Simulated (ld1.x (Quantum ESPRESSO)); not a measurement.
carbon (C) PAW: all-electron and pseudo phase curves

C, PAW, made with ld1.x (Quantum ESPRESSO) 7.5 (LDA (PZ), scalar-relativistic). Core [He], reference 2s1.5 2p2.5. Waves: 2s (bound): rcut 0.65, rcutus 0.85 bohr; 2s channel at -0.35 Ry: rcut 0.65, rcutus 0.85 bohr; 2p (bound): rcut 2.50, rcutus 3.35 bohr; 2p channel at 0.3 Ry: rcut 2.50, rcutus 3.35 bohr. Local part: all-electron potential smoothed inside 2.95 bohr (lloc = -2). Core correction: a·sin(br)/r model core inside 0.45 bohr. Augmentation charge: BESSEL, radius 0.50 bohr.

The phase is arctan(r·u′/u) with u = r·R(r), unwrapped; energies in Ry, scanned from -3 to 5 Ry. A pole is an energy at which the radial function vanishes at the test radius. The pseudo phase is shifted by a multiple of π to meet the all-electron one at the reference energy, and phase errors are pseudo minus all-electron; the curves can meet again beyond the range given. Levels narrower than the energy grid can be missing from the lists of poles.

```csv
channel,radius (bohr),reference energy (Ry),"poles, all-electron","poles, pseudo",unbroken range about the reference energy with phases within 0.05 rad,phase error 1 Ry above the reference energy (rad)
s,3.63,-1.02,"-0.97, 1.81","-0.97, 1.81",the whole range,+0.000
p,3.63,-0.41,"-0.32, 2.00","-0.32, 2.08",below 2.8,+0.002
```

Phases in the s channel:

```
E (Ry)  all-electron  pseudo
 -3.00         1.403   1.403
 -2.52         1.384   1.384
 -2.04         1.357   1.357
 -1.56         1.307   1.307
 -1.08         0.423   0.423
 -0.60        -1.843  -1.843
 -0.12        -2.049  -2.049
  0.36        -2.914  -2.913
  0.84        -4.319  -4.318
  1.32        -4.601  -4.600
  1.80        -4.711  -4.711
  2.28        -4.789  -4.789
  2.76        -4.879  -4.878
  3.24        -5.066  -5.064
  3.72        -6.129  -6.143
  4.20        -7.481  -7.490
  4.68        -7.692  -7.699
```

The run behind this took 1.6 s on one thread (processor not recorded).
